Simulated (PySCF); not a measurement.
PySCF input (M06-2X/def2-TZVPD):

```python
from pyscf import gto, scf, dft

mol = gto.M(
    atom='''
    C     0.00444035   -0.01369454   -0.61558859
    Cl    1.50876048    0.02454684    0.11902958
    Cl   -1.51032767   -0.01971347    0.09823698
    ''',
    basis='def2-tzvpd',
    charge=-1,
    spin=1,
    verbose=4,
)

mf = dft.UKS(mol, xc='m062x').density_fit(auxbasis='def2-universal-jkfit')
mf.grids.level = 4
mf.conv_tol = 1e-9
mf.max_cycle = 100
mf.max_memory = 1500
mf.kernel()
if not mf.converged:
    mf = mf.newton()
    mf.kernel(mf.make_rdm1())
for _ in range(2):
    mo, _, stable, _ = mf.stability(return_status=True)
    if stable:
        break
    mf.kernel(mf.make_rdm1(mo, mf.mo_occ))
mf.analyze()
```

Output:

```
PySCF version 2.14.0

[INPUT] verbose = 4
[INPUT] num. atoms = 3
[INPUT] num. electrons = 41
[INPUT] charge = -1
[INPUT] spin (= nelec alpha-beta = 2S) = 1
[INPUT] symmetry False subgroup None
[INPUT] Mole.unit = angstrom
[INPUT] Symbol           X                Y                Z      unit          X                Y                Z       unit  Magmom
[INPUT]  1 C      0.004440350000  -0.013694540000  -0.615588590000 AA    0.008391045397  -0.025878930002  -1.163293840507 Bohr   0.0
[INPUT]  2 Cl     1.508760480000   0.024546840000   0.119029580000 AA    2.851144094767   0.046386804824   0.224933306922 Bohr   0.0
[INPUT]  3 Cl    -1.510327670000  -0.019713470000   0.098236980000 AA   -2.854105654652  -0.037253059265   0.185640987504 Bohr   0.0

nuclear repulsion = 115.114964237502
number of shells = 45
number of NR pGTOs = 196
number of NR cGTOs = 129
basis = def2-tzvpd
ecp = {}

******** <class 'pyscf.df.df_jk.DFUKS'> ********
method = DFUKS
initial guess = minao
damping factor = 0
level_shift factor = 0
DIIS = <class 'pyscf.scf.diis.CDIIS'>
diis_start_cycle = 1
diis_space = 8
diis_damp = 0
SCF conv_tol = 1e-09
SCF conv_tol_grad = None
SCF max_cycles = 100
direct_scf = False
number electrons alpha = 21  beta = 20
XC library pyscf.dft.libxc version 7.1.2
    S. Lehtola, C. Steigemann, M. J. T. Oliveira, and M. A. L. Marques,  SoftwareX 7, 1–5 (2018)
XC functionals = m062x
    Y. Zhao and D. G. Truhlar,  Theor. Chem. Acc. 120, 215 (2008)
    Y. Zhao and D. G. Truhlar,  Theor. Chem. Acc. 120, 215 (2008)
radial grids:
    Treutler-Ahlrichs [JCP 102, 346 (1995); DOI:10.1063/1.469408] (M4) radial grids

becke partition: Becke, JCP 88, 2547 (1988); DOI:10.1063/1.454033
pruning grids: <function nwchem_prune>
grids dens level: 4
symmetrized grids: False
atomic radii adjust function: <function treutler_atomic_radii_adjust>
small_rho_cutoff = 0
Set gradient conv threshold to 3.16228e-05
tot grids = 85992
******** <class 'pyscf.df.df.DF'> ********
auxbasis = def2-universal-jkfit
init E= -958.734860136045
  alpha nocc = 21  HOMO = -0.109061717510336  LUMO = -0.00492245703226831
  beta  nocc = 20  HOMO = -0.21077178012488  LUMO = -0.109061717510329

WARN: HOMO -0.109061717510336 >= LUMO -0.109061717510329

cycle= 1 E= -958.380904516568  delta_E= 0.354  |g|= 0.191  |ddm|= 1.21
[...]
  beta  nocc = 20  HOMO = -0.0148751418050175  LUMO = 0.141794522839059
  HOMO = -0.00407428645408  LUMO = 0.141794522839  gap/eV = 3.96929
Extra cycle  E= -958.412499182669  delta_E= -1.64e-11  |g|= 2.17e-06  |ddm|= 1.5e-05
converged SCF energy = -958.412499182669  <S^2> = 0.75767792  2S+1 = 2.0076632
uhf_internal: lowest eigs of H = [0.11613078 0.15904258 0.17283069]
<class 'pyscf.df.df_jk.DFUKS'> wavefunction is stable in the internal stability analysis
**** SCF Summaries ****
Total Energy =                        -958.412499182669194
Nuclear Repulsion Energy =             115.114964237501795
One-electron Energy =                -1559.985895554774288
Two-electron Energy =                  486.458432134603299
Two-electron Coulomb Energy =          548.565138843124487
DFT Exchange-Correlation Energy =      -62.106706708521187
HOMO-LUMO gap [eV] =                     3.969292477953407
**** MO energy ****
                             alpha | beta                alpha | beta
MO #1   energy= -102.449484152555  | -102.448789943299  occ= 1 | 1
MO #2   energy= -102.449483271126  | -102.448789106364  occ= 1 | 1
MO #3   energy= -10.3628989660942  | -10.3558523416904  occ= 1 | 1
MO #4   energy= -9.61174179830676  | -9.61154550825353  occ= 1 | 1
MO #5   energy= -9.61173612045538  | -9.61153908238603  occ= 1 | 1
MO #6   energy= -7.33254906808702  | -7.33309317943403  occ= 1 | 1
MO #7   energy= -7.33254621783872  | -7.33309064354291  occ= 1 | 1
MO #8   energy= -7.33048926487684  | -7.32874017295739  occ= 1 | 1
MO #9   energy= -7.33048708135643  | -7.3287314838457   occ= 1 | 1
MO #10  energy= -7.32894748376745  | -7.32772222221588  occ= 1 | 1
MO #11  energy= -7.32893855326505  | -7.32771789417324  occ= 1 | 1
MO #12  energy= -0.793936603222651 | -0.780791685755684 occ= 1 | 1
MO #13  energy= -0.731334820069851 | -0.726015563883301 occ= 1 | 1
MO #14  energy= -0.448168932433472 | -0.418922823938772 occ= 1 | 1
MO #15  energy= -0.308226952035593 | -0.296856545789783 occ= 1 | 1
MO #16  energy= -0.264185408184836 | -0.244919096102899 occ= 1 | 1
MO #17  energy= -0.252207101214815 | -0.234083423037111 occ= 1 | 1
MO #18  energy= -0.202839872263554 | -0.187492847366747 occ= 1 | 1
MO #19  energy= -0.185929283342308 | -0.184837359955821 occ= 1 | 1
MO #20  energy= -0.0397580089028473 | -0.0148751418050175 occ= 1 | 1
MO #21  energy= -0.00407428645408103 | 0.141794522839059  occ= 1 | 0
MO #22  energy= 0.139720609609782  | 0.144044510518295  occ= 0 | 0
MO #23  energy= 0.140537412463493  | 0.185751910481854  occ= 0 | 0
MO #24  energy= 0.182451440933558  | 0.186625961163712  occ= 0 | 0
MO #25  energy= 0.184102876096325  | 0.190243559858163  occ= 0 | 0
MO #26  energy= 0.191694226509876  | 0.195664507410258  occ= 0 | 0
MO #27  energy= 0.192780014595755  | 0.208779697607302  occ= 0 | 0
MO #28  energy= 0.211574603360321  | 0.219832322970094  occ= 0 | 0
MO #29  energy= 0.265246966067735  | 0.275085482003365  occ= 0 | 0
MO #30  energy= 0.299264304224985  | 0.299598715951946  occ= 0 | 0
MO #31  energy= 0.321281808591814  | 0.327097661005829  occ= 0 | 0
MO #32  energy= 0.348426036089367  | 0.350360187108625  occ= 0 | 0
MO #33  energy= 0.350353962727907  | 0.352698558165577  occ= 0 | 0
MO #34  energy= 0.353809398330141  | 0.353076175271589  occ= 0 | 0
MO #35  energy= 0.405098512486465  | 0.405003637440445  occ= 0 | 0
MO #36  energy= 0.405316413005844  | 0.40561203823069   occ= 0 | 0
MO #37  energy= 0.408772382703769  | 0.407043368726005  occ= 0 | 0
MO #38  energy= 0.430884875669748  | 0.436963185117476  occ= 0 | 0
MO #39  energy= 0.438041791141131  | 0.439235985237178  occ= 0 | 0
MO #40  energy= 0.448191584297764  | 0.446849664941736  occ= 0 | 0
MO #41  energy= 0.462412276216278  | 0.464016769957435  occ= 0 | 0
MO #42  energy= 0.494432628920362  | 0.494660292413127  occ= 0 | 0
MO #43  energy= 0.494794524868985  | 0.495116064469721  occ= 0 | 0
MO #44  energy= 0.497224365537289  | 0.496356554051815  occ= 0 | 0
MO #45  energy= 0.526449880421011  | 0.524822063891534  occ= 0 | 0
MO #46  energy= 0.542990294536983  | 0.54461294133012   occ= 0 | 0
MO #47  energy= 0.550835512874739  | 0.554156677118109  occ= 0 | 0
MO #48  energy= 0.567479739952574  | 0.574840428879029  occ= 0 | 0
MO #49  energy= 0.58219336904656   | 0.588362195486111  occ= 0 | 0
MO #50  energy= 0.639963707667949  | 0.6399556268893    occ= 0 | 0
MO #51  energy= 0.671541276300253  | 0.673193964825856  occ= 0 | 0
MO #52  energy= 0.786202919177943  | 0.78914075290037   occ= 0 | 0
MO #53  energy= 0.806370625549012  | 0.806878685904215  occ= 0 | 0
MO #54  energy= 0.809411560861176  | 0.811703238405871  occ= 0 | 0
MO #55  energy= 0.817179874165101  | 0.81534261455001   occ= 0 | 0
MO #56  energy= 0.822405499579194  | 0.826166805623422  occ= 0 | 0
MO #57  energy= 0.842120243658722  | 0.84358306045088   occ= 0 | 0
MO #58  energy= 0.8442400175038    | 0.844286046053884  occ= 0 | 0
MO #59  energy= 0.849112092196498  | 0.848967031882906  occ= 0 | 0
MO #60  energy= 0.871017628760734  | 0.871688491679743  occ= 0 | 0
MO #61  energy= 0.875188947610506  | 0.87837563190518   occ= 0 | 0
MO #62  energy= 0.877602686163315  | 0.888095538694716  occ= 0 | 0
MO #63  energy= 0.892579353839661  | 0.89294824322746   occ= 0 | 0
MO #64  energy= 0.934800233752657  | 0.936885742526329  occ= 0 | 0
MO #65  energy= 0.960849659911084  | 0.96726444163972   occ= 0 | 0
MO #66  energy= 0.999407321663782  | 1.00644418612144   occ= 0 | 0
MO #67  energy= 1.08043621758179   | 1.08457955089953   occ= 0 | 0
MO #68  energy= 1.16984549672539   | 1.18796305724629   occ= 0 | 0
MO #69  energy= 1.21042552183206   | 1.2317903147428    occ= 0 | 0
MO #70  energy= 1.34284115484207   | 1.35815733841203   occ= 0 | 0
MO #71  energy= 1.42574450542486   | 1.42958986423991   occ= 0 | 0
MO #72  energy= 1.48851884890868   | 1.50281753410857   occ= 0 | 0
MO #73  energy= 1.53660670492508   | 1.53681026920093   occ= 0 | 0
MO #74  energy= 1.56777736838568   | 1.5721949892875    occ= 0 | 0
MO #75  energy= 1.78048877853765   | 1.82267584923881   occ= 0 | 0
MO #76  energy= 1.81003210383258   | 1.85174908778798   occ= 0 | 0
MO #77  energy= 2.04983352634126   | 2.06576890989865   occ= 0 | 0
MO #78  energy= 2.12284815917082   | 2.12328478242015   occ= 0 | 0
MO #79  energy= 2.13797437947546   | 2.13765853397175   occ= 0 | 0
MO #80  energy= 2.1383699908171    | 2.13995038064977   occ= 0 | 0
MO #81  energy= 2.14358237528889   | 2.1443985428985    occ= 0 | 0
MO #82  energy= 2.14607210567134   | 2.14974997401006   occ= 0 | 0
MO #83  energy= 2.15733650632791   | 2.1592581643519    occ= 0 | 0
MO #84  energy= 2.16001807413943   | 2.16106538062662   occ= 0 | 0
MO #85  energy= 2.16296381061726   | 2.16439758526339   occ= 0 | 0
MO #86  energy= 2.17345449556668   | 2.17404785333381   occ= 0 | 0
MO #87  energy= 2.19899497281204   | 2.19798313898796   occ= 0 | 0
MO #88  energy= 2.21997926101832   | 2.2266874311493    occ= 0 | 0
MO #89  energy= 2.25100109625023   | 2.25525106039573   occ= 0 | 0
MO #90  energy= 2.26729651407055   | 2.27349653045347   occ= 0 | 0
MO #91  energy= 2.30250423174931   | 2.30627671836059   occ= 0 | 0
MO #92  energy= 2.3127920827657    | 2.31617677792468   occ= 0 | 0
MO #93  energy= 2.31688555982544   | 2.31955905277061   occ= 0 | 0
MO #94  energy= 2.31738360632118   | 2.32000891690242   occ= 0 | 0
MO #95  energy= 2.3801973050053    | 2.38586518773691   occ= 0 | 0
MO #96  energy= 2.39313759982164   | 2.39616844330007   occ= 0 | 0
MO #97  energy= 2.52357104352826   | 2.53251814794633   occ= 0 | 0
MO #98  energy= 2.53987219496892   | 2.54110721844425   occ= 0 | 0
MO #99  energy= 2.58059002692392   | 2.58459129094634   occ= 0 | 0
MO #100 energy= 2.62054156512556   | 2.6287863228106    occ= 0 | 0
MO #101 energy= 2.62835354117993   | 2.63102182763866   occ= 0 | 0
MO #102 energy= 2.64425607009686   | 2.65376779760975   occ= 0 | 0
MO #103 energy= 2.67532401433369   | 2.67658411450572   occ= 0 | 0
MO #104 energy= 2.69274366189451   | 2.69912691180683   occ= 0 | 0
[...]
```
